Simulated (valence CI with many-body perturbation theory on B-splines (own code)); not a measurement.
Og CV: one-electron terms

Calculated by valence CI with perturbative core correlation (CI+MBPT): four valence electrons over a frozen Dirac-Fock core [Ne], radial functions for each j: 11 s, 11 p, 10 d, 8 f, 5 g, 2 h, with the one-electron correlation potential Σ1, the two-electron term Σ2, the three-electron term Σ3, Breit, model QED; selected CI, second order for the rest, scaled by the run's own slope (own B-spline code, finite nucleus).

No measured spectrum was set against this ion. As an estimate, large intervals hold to a few tenths of a per cent, small ones and those within an open d or f shell to about a per cent. Among the levels kept, up to 900 cm⁻¹ of a level comes from second order outside the variational space, and about a tenth of that is noise between levels of different J, which matters for small intervals. The start configuration was taken from a lighter ion of the sequence.

These are the spectroscopic orbitals of the CI (the correlating ones are not listed), shaped by the core and the other valence electrons. h is the expectation value of the core's Dirac-Fock operator, without the valence repulsion; Σ1 is computed up to l = 3 at one energy for each symmetry, that of its lowest orbital but kept below the first core excitation, so for empty shells it is not the orbital's own correlation shift; Breit and QED include the response of the core.

```
Orbital  h (hartree)  Σ1 (cm⁻¹)  Breit (cm⁻¹)  QED (cm⁻¹)  ⟨r⟩ (bohr)
  3s1/2      -870.26     -11414        322759      255403     0.09197
  4s1/2      -458.81      -3734        117733       98573      0.1768
  5s1/2      -281.48      -1693         54171       47189      0.2906
  6s1/2       -189.8       -914         29653       26102      0.4328
  7s1/2      -136.46       -550         17962       15904      0.6036
  8s1/2      -102.77       -357         11691       10390      0.8029
  3p1/2      -859.69     -16524        547633       81133     0.08390
  4p1/2      -454.58      -5472        200130       30439      0.1696
  5p1/2      -279.41      -2508         89895       14539      0.2839
  6p1/2      -188.65      -1361         49254        8034      0.4267
  7p1/2      -135.76       -821         29851        4894      0.5981
  8p1/2      -102.31       -533         19440        3197      0.7981
  3p3/2      -703.88      -8437        174781       70618      0.1056
  4p3/2      -391.56      -3185         70201       29111      0.1991
  5p3/2      -248.16      -1549         44125       14643      0.3214
  6p3/2      -170.99       -871         25082        8363      0.4722
  7p3/2      -124.84       -538         15589        5213      0.6516
  8p3/2        -95.1       -356         10344        3465      0.8593
  3d3/2      -691.21     -12338        176076        1817     0.08870
  4d3/2      -386.74      -3753         68656        2104      0.1832
  5d3/2      -245.81      -1713         33768        1338      0.3063
  6d3/2      -169.66       -937         19010         846      0.4580
  7d3/2      -124.02       -570         11750         557      0.6382
  3d5/2      -664.67      -8124         82520       11811     0.09434
  4d5/2      -375.26      -2407         30364        5955      0.1903
  5d5/2       -239.9      -1100         15618        3245      0.3149
  6d5/2      -166.25       -605          8757        1931      0.4682
  7d5/2      -121.88       -370          5407        1234      0.6501
  4f5/2       -373.1      -2425          6185       -1426      0.1638
  5f5/2      -238.81      -1208          4334        -688      0.2889
  6f5/2      -165.63       -688          2571        -382      0.4428
  7f5/2      -121.49       -428          1718        -234      0.6252
  4f7/2      -368.13      -2051          2495        1182      0.1673
  5f7/2      -236.24      -1007          1710         646      0.2931
  6f7/2      -164.13       -570           956         388      0.4475
  7f7/2      -120.55       -354           636         250      0.6307
  5g7/2      -236.07                      140        -436      0.2561
  6g7/2      -164.03                      140        -254      0.4108
  7g7/2      -120.48                      104        -161      0.5941
  5g9/2      -234.58                     47.8         339      0.2588
  6g9/2      -163.16                     47.1         198      0.4137
  7g9/2      -119.93                     32.9         126      0.5974
  6h9/2      -163.14                                           0.3665
 6h11/2      -162.58                                           0.3686
```

Among the shells of the start configuration 3s2 3p2, Σ1 is largest in size for 3p1/2, where it is 0.0088 % of h.

Lowest root of each symmetry, sizes in configuration state functions:

```
J  Parity  Roots  Reference  Variational  Second order  Change by selected CI (cm⁻¹)  Change by second order (cm⁻¹)
0    even     15         59        24976         37105                        -35970                              0
1    even     22        127        31996        148805                        -28087                            -91
2    even     29        160        32000        350172                        -28396                           -244
3    even     18        116        31996        296585                        -31109                           -272
4    even     13         69        31997        212382                        -25716                           -358
5    even      3         25        31994         70009                        -23745                            -39
0     odd     11         56        25611         18109                        -23681                             -1
1     odd     27        147        31997        174416                        -30534                           -127
2     odd     29        174        31990        291826                        -28547                           -232
3     odd     21        141        31990        272230                        -29790                           -335
4     odd     11         84        31999        192799                        -22455                           -266
5     odd      3         36        31998         70158                        -32198                            -53
6     odd      1         11        19244         71737                        -24875                            -19
```

Cost: the calculation behind this took 2.1 min (wall time) on one thread of Arm Neoverse V1. The host was shared with other jobs, which can slow a run.
